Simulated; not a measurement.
Reactions of B2H4SSi, SMILES `B[SiH]1BS1`.

Program: an electronic-structure code. Geometries: PBE0-D4/def2-TZVP. ΔE: electronic, gas phase. CCSD(T)/CBS is the MP2 limit (def2-TZVPP, def2-QZVPP) plus CCSD(T) − MP2 in def2-TZVPP, frozen cores. This one scheme is used for every species. Functionals use def2-TZVPP. For Ge outer-core shells are correlated without core-valence functions, which leaves a few kJ/mol of doubt a bond. Scalar relativity is left out up to krypton. Each species was taken in one conformer, which may not be the lowest.

| reaction | r2SCAN-D4 (kJ/mol) | PBE-D4 (kJ/mol) | CCSD(T)/CBS(def2) (kJ/mol) |
| --- | --- | --- | --- |
| `B[SiH]1BS1` + `[CH3][Ge]([F])([F])[AlH2]` → `[BH2][Ge]([F])([F])[AlH2]` + `C[SiH]1BS1` | 19 | 21 | 13 |
| `B[SiH]1BS1` + `[NH2][AlH2]` → `B[NH][AlH2]` + `B1[SiH2]S1` | -123 | -117 | -130 |
| `B[SiH]1BS1` + `O[SiH]([SiH3])Cl` → `BO[SiH]([SiH3])Cl` + `B1[SiH2]S1` | -128 | -119 | -136 |
| `B[SiH]1BS1` → `B1[SiH2]BS1` | -44 | -47 | -49 |
| `B[SiH]1BS1` + `C[Si](F)(F)F` → `C[SiH]1BS1` + `B[Si](F)(F)F` | 49 | 47 | 39 |
| `B[SiH]1BS1` + H₂ → `B1[SiH2]S1` + BH₃ | -4 | 5 | -16 |
| `B[SiH]1BS1` + `[BH2][AlH][OH]` → `B[O][AlH][BH2]` + `B1[SiH2]S1` | -140 | -130 | -144 |

Largest T1 diagnostic: 0.020, for `B[SiH]1BS1`.

Wall-clock times of runs on species here (2 to 11 atoms): PBE-D4/def2-TZVPP single point (16 runs), 0.1 to 4.1 s each; PBE0-D4/def2-TZVP vibrational analysis (15 runs), 0.15 s to 3.2 min each. They ran on 2 to 4 threads of Arm Neoverse V1 or Arm Neoverse V2 (where recorded). Some hosts were shared with other jobs. The program was a development build.
